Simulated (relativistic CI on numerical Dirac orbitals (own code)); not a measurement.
## What each ingredient does to the levels of Ac¹⁰⁺

Base calculation: Dirac-Coulomb-Breit CI, orbitals from a KLI potential per configuration, model QED (radiative potential, 1s self-energy scaled to tabulated hydrogen-like ionisation energies), unscaled Slater integrals.

Configurations in the expansion (outside the closed core [Xe] 4f14): 5d10 6s, 5d10 6p, 5d10 6d, 5d10 5f, 5d9 6s2, 5d10 6f, 5d9 6s 5f, 5d10 6g, 5d10 7s, 5d9 6s 6p, 5d10 7p, 5d9 6s 5g, 5d10 5g, 5d10 7d, 5d10 8s, 5d10 8p, 5d9 6s 6d, 5d10 8d, 5d9 6s 7s, 5d9 6s 7p. Double excitations out of closed p, d and f shells are left out; levels of such configurations are missing from the list, as are those of other unlisted configurations, and high levels can miss mixing partners.

The lowest level and the first level of each name with at least 55 % of one term (blank where a level has no safe partner in the second run):

```
             Level  Base (cm⁻¹)  Shift (cm⁻¹)
    5d10 6s 2S_1/2            0             0
   5d10 6p 2P°_1/2       148063        -24955
   5d10 6p 2P°_3/2       231329       -108220
   5d10 5f 2F°_5/2       301392       -148045
   5d10 5f 2F°_7/2       305878       -152532
    5d9 6s2 2D_5/2       426214       +173909
    5d10 6d 2D_3/2       451559       -115123
    5d10 6d 2D_5/2       465955       -129520
    5d9 6s2 2D_3/2       478793       +121330
    5d10 7s 2S_1/2       561022        -72370
 5d9 6s 6p 4F°_3/2       601469        +93975
 5d9 6s 6p 4D°_1/2       620404              
   5d10 7p 2P°_1/2       626671        -80523
 5d9 6s 6p 4F°_9/2       632902        +62542
 5d9 6s 6p 4D°_7/2       645306              
 5d9 6s 6p 2P°_1/2       646797        +60246
   5d10 7p 2P°_3/2       660663       -114515
 5d9 6s 6p 2F°_7/2       678353              
 5d9 6s 5f 4P°_3/2       688234        +12526
 5d9 6s 5f 4P°_5/2       698703         +2056
 5d9 6s 5f 2P°_1/2       702198              
5d9 6s 5f 4H°_13/2       702228        +15130
```

At this charge transitions that keep the count of f electrons are usually good to a few per cent. Levels and lines within the n = 5 or 6 shells can be off by up to 10 % or somewhat more, and those that change n by about 2 %, since core polarisation is missing. Levels that differ in their count of f electrons can be misplaced by several ten thousand cm⁻¹, since the correlation energy of f electrons is missing or only estimated; rates across such gaps can be off by orders of magnitude.

Question: One thing was changed in a second run, which moved the levels as shown. Which?
A. one mean potential for all configurations
B. non-relativistic limit
C. Breit term removed
D. QED terms removed
E. configuration mixing switched off

Answer: B. Non-relativistic limit. Without relativity the fine structure collapses and s electrons lose their extra binding.

LS names give the leading component of a level, which can be under half, so a name can repeat, a term be missing and a line seem to break the LS rules.

Cost: of two timed runs behind this, the shorter took 1.1 s of wall time and the longer 1.5 s, on one thread of Intel Xeon 6975P-C (Granite Rapids). The hosts were shared, so the times are rough.
